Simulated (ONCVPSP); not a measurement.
# PBE ONCV dataset for Mn, scalar-relativistic all-electron reference.

| Quantity | Value |
| --- | --- |
| Element | manganese |
| Generator | ONCVPSP 4.0.1 |
| Type | optimised norm-conserving Vanderbilt (ONCV) |
| Functional | PBE |
| Relativity | scalar-relativistic |
| Frozen core | [Ar] |
| Valence charge | 7 |
| Reference configuration | 3d5.5 4s1.5 |
| Partial waves | 4s: rc 1.90 bohr, ncon 4, nbas 9, qcut 4.1 1/bohr, 2 projectors, debl 1 Ha; p scattering state at 0.25 Ha: rc 1.85 bohr, ncon 4, nbas 8, qcut 3.9 1/bohr, 2 projectors, debl 3.6 Ha; 3d: rc 1.35 bohr, ncon 5, nbas 10, qcut 11.2 1/bohr, 2 projectors, debl 2.4 Ha |
| Local potential | polynomial inside 1.05 bohr (lpopt 4, dvloc0 3 Ha) |
| Core correction | Teter function, fcfact 2.75, rcfact 1.6 |

**Question.** Does this generation succeed?

**Answer.** No. ONCVPSP 4.0.1 stopped with "optimize: ERROR ps0norm > uunorm, code will stop": the continuity conditions at rc already need more norm inside rc than the all-electron wave has, so norm conservation cannot be met. It happened in the s channel.

Run time: the ONCVPSP run behind this lasted 0.56 s of wall time on one thread (processor not recorded).
